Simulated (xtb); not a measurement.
The aim was a calculation of diarsenic (As$_{2}$), singlet, at a GFN2-xTB geometry with GFN2-xTB with ALPB(water) (xtb 6.7.1).

Here is a job for xtb.
```
$ xtb mol.xyz --gfn 2 --alpb water --json

# file mol.xyz
2

As    -0.00000000    -0.00000000    -1.04699221
As     0.00000000     0.00000000     1.04699221

# file .CHRG
1
```

What the program printed (banner, timings and long lists left out):

```
   ID    Z sym.   atoms
    1   33 As     1, 2

           -------------------------------------------------
          |                Calculation Setup                |
           -------------------------------------------------

           -------------------------------------------------
          |                 G F N 2 - x T B                 |
           -------------------------------------------------

      * Solvation model:               ALPB
        Solvent                        water
        Parameter file                 internal GFN2-xTB/ALPB
        Dielectric constant                8.0200E+01
        Reference state                gsolv [1 M gas/solution]
        Free energy shift                  1.0808E-03 Eh       6.7819E-01 kcal/mol
        Temperature                        2.9815E+02 K
        Density                            1.0000E+00 kg/L
        Solvent mass                       1.8000E+01 g/mol
        Interaction kernel             P16
        Born radius scaling (c1)           1.4744E+00
        Born radii integrator          GBOBC
        Born offset                        0.0000E+00 a0       0.0000E+00 AA
        H-bond correction              true
        Ion screening                  false
        Surface tension                    1.0000E-05 Eh       1.5569E+01 dyn/cm
        Grid points                               230 per atom

          ...................................................
          :                      SETUP                      :
          :.................................................:
          :  # basis functions                  20          :
          :  # atomic orbitals                  18          :
          :  # shells                            6          :
          :  # electrons                         9          :
          :  max. iterations                   250          :
          :  Hamiltonian                  GFN2-xTB          :
          :  restarted?                      false          :
          :  GBSA solvation                   true          :
          :  PC potential                    false          :
          :  electronic temp.          300.0000000     K    :
          :  accuracy                    1.0000000          :
          :  -> integral cutoff          0.2500000E+02      :
          :  -> integral neglect         0.1000000E-07      :
          :  -> SCF convergence          0.1000000E-05 Eh   :
[...]
         :: total energy              -4.322455470966 Eh    ::
[...]
        11                          0.0128301               0.3491
        12                          0.0128301               0.3491
        13                          0.0366879               0.9983
        14                          0.0366879               0.9983
        15                          0.1198144               3.2603
        16                          0.2543393               6.9209
       ...                                ...                  ...
        18                          1.3464901              36.6399
      -------------------------------------------------------------
                  HL-Gap            0.1082987 Eh            2.9470 eV
             Fermi-level           -0.4539251 Eh          -12.3519 eV

     #   Z          covCN         q      C6AA      α(0)
     1  33 As       0.980     0.500   232.352    28.925
     2  33 As       0.980     0.500   232.352    28.925

 Mol. C6AA /au·bohr⁶  :        929.408265
 Mol. C8AA /au·bohr⁸  :      71585.368111
 Mol. α(0) /au        :         57.850353

Wiberg/Mayer (AO) data.
largest (>0.10) Wiberg bond orders for each atom

 ---------------------------------------------------------------------------
     #   Z sym  total        # sym  WBO       # sym  WBO       # sym  WBO
 ---------------------------------------------------------------------------
     1  33 As   2.137 --     2 As   2.137
     2  33 As   2.137 --     1 As   2.137
 ---------------------------------------------------------------------------

Topologies differ in total number of bonds
Writing topology from bond orders to xtbtopo.mol

molecular dipole:
                 x           y           z       tot (Debye)
 q only:        0.000       0.000      -0.000
   full:        0.000      -0.000      -0.000       0.000
molecular quadrupole (traceless):
                xx          xy          yy          xz          yz          zz
 q only:       -1.957       0.000      -1.957       0.000       0.000       3.915
  q+dip:       -0.204       0.000      -0.204       0.000      -0.000       0.408
   full:        0.778       0.000       0.778       0.000      -0.000      -1.556

           -------------------------------------------------
          | TOTAL ENERGY               -4.322455470966 Eh   |
          | GRADIENT NORM               0.065723890270 Eh/α |
          | HOMO-LUMO GAP               2.946956464216 eV   |
           -------------------------------------------------

normal termination of xtb
```

Why isn't this the intended calculation, and what should change?

A .CHRG file left from another job sets the charge, as no --chrg was typed. The run ends without an error, but with the wrong result: -4.32246 Eh against -4.72960 Eh for the correct input (255.5 kcal/mol). Signs: gap 2.95 eV in place of 2.73 eV; gradient norm 0.066 Eh/bohr in place of 0.001 Eh/bohr. Mend: delete the file or type --chrg.
```diff
-$ xtb mol.xyz --gfn 2 --alpb water --json
+$ xtb mol.xyz --gfn 2 --chrg 0 --uhf 0 --alpb water --json
-# file .CHRG
-1
-
```
